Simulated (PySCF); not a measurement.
Isomers of C6H11N, mass 97.089 u with the commonest isotopes. Method used: PBE0/pcSseg-1 in PySCF (dipole) on a GFN2-xTB geometry, gas phase. One conformer each, none proved a minimum here; rigid rotors.

Question: Order these by rotational constant A, smallest first.
A. `[CH3:1][NH:2][C@@:3]1([CH3:4])[C@@H:5]2[CH2:6][C@H:7]12` with C1–N2–C3–C4 -65°
B. `[CH3:1][C:2]#[C:3][CH2:4][CH2:5][NH:6][CH3:7]` with C3–C4–C5–N6 179°, C4–C5–N6–C7 69°
C. `[CH3:1][C:2]#[C:3][CH2:4][N:5]([CH3:6])[CH3:7]` with C3–C4–N5–C6 -63°
D. `[CH2:1]=[CH:2][N:3]1[CH2:4][CH2:5][CH2:6][CH2:7]1` with C1–C2–N3–C4 179°, C2–N3–C4–C5 -167°, N3–C4–C5–C6 -32°, C4–C5–C6–C7 38°, C5–C6–C7–N3 -30°
E. `[CH2:1]=[CH:2]/[C:3]([CH3:4])=[N:5]\[CH2:6][CH3:7]` with C1–C2–C3–C4 0°, C3–N5–C6–C7 180°
F. `[CH3:1][CH2:2][N:3]=[C:4]1[CH2:5][CH2:6][CH2:7]1` with C1–C2–N3–C4 -121°
G. `[CH2:1]=[CH:2][C@@H:3]1[CH2:4][CH2:5][CH2:6][NH:7]1` with C1–C2–C3–C4 136°, C2–C3–C4–C5 -145°, C3–C4–C5–C6 -5°, C4–C5–C6–N7 27°, C5–C6–N7–C3 -39°

Answer: C (4894 MHz), A (5083 MHz), E (5447 MHz), G (5691 MHz), D (6139 MHz), F (7218 MHz), B (10997 MHz).

Question: Order these by rotational constant C, largest first.
A. `[CH2:1]=[CH:2][C@@H:3]1[CH2:4][CH2:5][CH2:6][NH:7]1` with C1–C2–C3–C4 136°, C2–C3–C4–C5 -145°, C3–C4–C5–C6 -5°, C4–C5–C6–N7 27°, C5–C6–N7–C3 -39°
B. `[CH2:1]=[CH:2]/[C:3]([CH3:4])=[N:5]\[CH2:6][CH3:7]` with C1–C2–C3–C4 0°, C3–N5–C6–C7 180°
C. `[CH3:1][NH:2][C@@:3]1([CH3:4])[C@@H:5]2[CH2:6][C@H:7]12` with C1–N2–C3–C4 -65°
D. `[CH3:1][C:2]#[C:3][CH2:4][CH2:5][NH:6][CH3:7]` with C3–C4–C5–N6 179°, C4–C5–N6–C7 69°
E. `[CH2:1]=[CH:2][N:3]1[CH2:4][CH2:5][CH2:6][CH2:7]1` with C1–C2–N3–C4 179°, C2–N3–C4–C5 -167°, N3–C4–C5–C6 -32°, C4–C5–C6–C7 38°, C5–C6–C7–N3 -30°
F. `[CH3:1][C:2]#[C:3][CH2:4][N:5]([CH3:6])[CH3:7]` with C3–C4–N5–C6 -63°

Answer: C (1807 MHz), A (1582 MHz), E (1547 MHz), F (1325 MHz), B (1163 MHz), D (849.6 MHz).

Question: Order these by radius of gyration √(Σ m r²/M), smallest first.
A. `[CH3:1][NH:2][C@@:3]1([CH3:4])[C@@H:5]2[CH2:6][C@H:7]12` with C1–N2–C3–C4 -65°
B. `[CH3:1][C:2]#[C:3][CH2:4][N:5]([CH3:6])[CH3:7]` with C3–C4–N5–C6 -63°
C. `[CH3:1][CH2:2][C@@H:3]1[CH:4]=[CH:5][CH2:6][NH:7]1` with C1–C2–C3–C4 -176°, C2–C3–C4–C5 -132°, C4–C5–C6–N7 10°, C5–C6–N7–C3 -15°, C2–C3–N7–C6 138°
D. `[CH2:1]=[CH:2][C@@H:3]1[CH2:4][CH2:5][CH2:6][NH:7]1` with C1–C2–C3–C4 136°, C2–C3–C4–C5 -145°, C3–C4–C5–C6 -5°, C4–C5–C6–N7 27°, C5–C6–N7–C3 -39°
E. `[CH3:1][C:2]#[C:3][CH2:4][CH2:5][NH:6][CH3:7]` with C3–C4–C5–N6 179°, C4–C5–N6–C7 69°
F. `[CH3:1][CH2:2][N:3]=[C:4]1[CH2:5][CH2:6][CH2:7]1` with C1–C2–N3–C4 -121°

Answer: A (1.789 Å), D (1.857 Å), C (1.885 Å), F (2.048 Å), B (2.110 Å), E (2.515 Å).

```tsv
SMILES	point group	Ia (u·Å²)	Ib (u·Å²)	Ic (u·Å²)	κ	μa (D)	μb (D)	μc (D)
CC#CCN(C)C	–	103.26	379.84	381.32	-1.00	0.92	0.01	0.70
C=C[C@@H]1CCCN1	C1	88.80	261.58	319.52	-0.83	0.69	0.89	0.67
CN[C@@]1(C)[C@@H]2C[C@@H]21	C1	99.43	242.59	279.75	-0.83	0.47	0.35	0.07
CC#CCCNC	C1	45.96	587.09	594.87	-1.00	0.34	0.76	0.35
C=CN1CCCC1	C1	82.32	261.96	326.69	-0.83	2.13	0.36	0.06
CC[C@@H]1C=CCN1	C1	83.14	273.96	332.54	-0.86	0.13	0.74	0.94
C=C/C(C)=N\CC	Cs	92.79	351.12	434.46	-0.87	1.41	1.34	0.00
CCN=C1CCC1	C1	70.02	356.76	387.61	-0.96	0.85	1.47	0.13
```

Timing: 8 timed runs behind this (PBE0/pcSseg-1 NMR shielding; inputs of 18 atoms) took 22 to 74 s of wall time each (median 27 s), on one thread of Arm Neoverse V1 or Intel Xeon at 2.5 GHz (where recorded). Some hosts were shared with other jobs, which can slow a run.
